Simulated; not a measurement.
Tm2+, configuration [Xe] 4f11 5d2 (not the ground configuration). Calculated with a radial shooting solver on a logarithmic mesh with Libxc functionals: scalar-relativistic Kohn-Sham, r2SCAN, spin-polarised, spherical densities, finite nucleus; open shells are filled with parallel spins first (spin-orbit coupling, left out, can overturn this in heavy ions); meta-GGA in the generalised Kohn-Sham scheme; Fermi nuclear charge, rms radius 5.2256 fm.

Radial electron density D(r) = 4 pi r^2 rho(r):

r (bohr),D(r) (e/bohr),spin D(r)
0.002434,21.60,-0.0000533
0.002834,26.57,-0.0000660
0.003299,32.38,-0.0000814
0.00381,38.69,-0.0000987
0.004436,46.12,-0.000120
0.005164,54.22,-0.000147
0.006011,62.71,-0.000179
0.006998,71.19,-0.000220
0.008147,79.11,-0.000272
0.009485,85.82,-0.000343
0.01095,90.45,-0.000435
0.01275,93.00,-0.000571
0.01485,92.92,-0.000761
0.01728,90.53,-0.00102
0.02012,86.82,-0.00135
0.02342,83.50,-0.00170
0.02727,82.64,-0.00198
0.03149,85.71,-0.00194
0.03666,93.67,-0.00116
0.04268,105.2,0.00112
0.04968,116.9,0.00592
0.05784,124.1,0.0146
0.06733,123.4,0.0285
0.07839,114.8,0.0493
0.09053,103.6,0.0774
0.1054,95.43,0.120
0.1227,96.38,0.187
0.1428,104.9,0.298
0.1663,112.0,0.490
0.1936,107.7,0.811
0.2254,89.87,1.31
0.2603,68.54,1.97
0.303,53.83,2.81
0.3527,52.93,3.70
0.4106,59.68,4.36
0.478,62.42,4.60
0.5565,55.35,4.35
0.6479,41.88,3.72
0.7482,29.50,3.01
0.871,20.73,2.34
1.014,16.06,1.86
1.18,13.12,1.59
1.374,10.22,1.45
1.6,7.148,1.34
1.863,4.415,1.18
2.151,2.520,0.964
2.504,1.283,0.697
2.915,0.6184,0.443
3.394,0.2829,0.242
3.951,0.1179,0.111
4.599,0.04203,0.0411
5.354,0.01201,0.0119
6.184,0.002843,0.00284
7.199,0.0004539,0.000454

D(r) has 4 maxima, at r = 0.0137, 0.0617, 0.172, 0.463 bohr, and minima at 0.0262, 0.112, 0.328 bohr, inside which lie 1.92, 11.14, 29.53 electrons.

The run behind this needed 0.35 s of wall time on one thread (processor not recorded).
